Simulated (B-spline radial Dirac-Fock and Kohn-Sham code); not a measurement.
Ionisation of each subshell: Fm¹⁹⁺

System: the Fm¹⁹⁺ ion, [Xe] 4f14 5d10 5f1 6s2; nuclear rms radius 5.8852 fm (A = 257).

These are calculated numbers from a radial finite-basis atomic code; the model is Dirac-Fock ΔSCF + Breit + QED. Electron correlation is not included. Energies are counted from the vacuum level.

All terms are in eV, carry their sign (relaxation lowers the binding energy) and add up to the binding energy; ⟨r⟩ is the mean radius of the orbital in the initial state.

```
  subshell  −ε (Koopmans)  relaxation    Gaunt  retardation      QED  binding energy  ⟨r⟩ (bohr)
    K (1s)       143454.5     -104.08  -715.02        69.70  -346.14        142359.0       0.012
   L1 (2s)        28229.3      -58.47   -91.40         7.39   -60.60         28026.2       0.049
L2 (2p1/2)        27293.7      -65.06  -152.72        13.42    -7.44         27081.9       0.040
L3 (2p3/2)        21442.5      -57.00   -92.05        23.04    -8.48         21308.0       0.051
   M1 (3s)         7719.9      -29.83   -18.94         1.61   -14.17          7658.5       0.129
M2 (3p1/2)         7291.3      -31.68   -31.17         2.17    -2.16          7228.4       0.121
M3 (3p3/2)         5901.2      -27.37   -18.29         4.82    -2.35          5858.1       0.141
M4 (3d3/2)         5240.5      -31.36   -13.83         1.40     0.94          5197.7       0.121
M5 (3d5/2)         4975.4      -30.00    -9.81         1.53     0.31          4937.4       0.127
   N1 (4s)         2414.0      -10.85    -4.71         0.42    -3.88          2395.0       0.279
N2 (4p1/2)         2214.1      -11.13    -7.76         0.52    -0.49          2195.2       0.276
N3 (4p3/2)         1830.9       -9.08    -4.14         1.23    -0.57          1818.3       0.313
N4 (4d3/2)         1517.5       -9.53    -2.57         0.23     0.30          1505.9       0.306
N5 (4d5/2)         1448.9       -8.96    -1.57         0.27     0.14          1438.8       0.317
N6 (4f5/2)         1035.6      -10.11    -0.23        -0.09     0.30          1025.5       0.300
N7 (4f7/2)         1016.8       -9.80     0.23        -0.07     0.23          1007.4       0.305
   O1 (5s)          879.0       -2.36    -1.26         0.11    -1.06           874.4       0.561
O2 (5p1/2)          791.9       -2.29    -1.99         0.13    -0.10           787.7       0.576
O3 (5p3/2)          687.7       -1.70    -1.03         0.33    -0.13           685.2       0.644
O4 (5d3/2)          554.1       -1.54    -0.51         0.05     0.10           552.2       0.683
O5 (5d5/2)          537.3       -1.39    -0.28         0.06     0.06           535.8       0.704
 O6,7 (5f)          388.2       -0.93     0.09        -0.01     0.07           387.4       0.802
   P1 (6s)          406.4       -0.36    -0.42         0.04    -0.36           405.3       1.039
```

For the deepest level, K (1s), the Breit terms make up -0.453 % of the binding energy, QED -0.243 % and orbital relaxation -0.073 %.

Spin-orbit splittings: 2p 5773.9 eV, 3p 1370.4 eV, 3d 260.3 eV, 4p 376.9 eV, 4d 67.08 eV, 4f 18.12 eV, 5p 102.5 eV, 5d 16.44 eV.

Going to the tabulated ground configuration of the next ion removes an electron from O6,7 (5f), computed at 387.4 eV. NIST lists 402 ± 20 eV as the ionisation energy of this species (theoretical), +14.58 eV from the computed value, within the stated uncertainty.
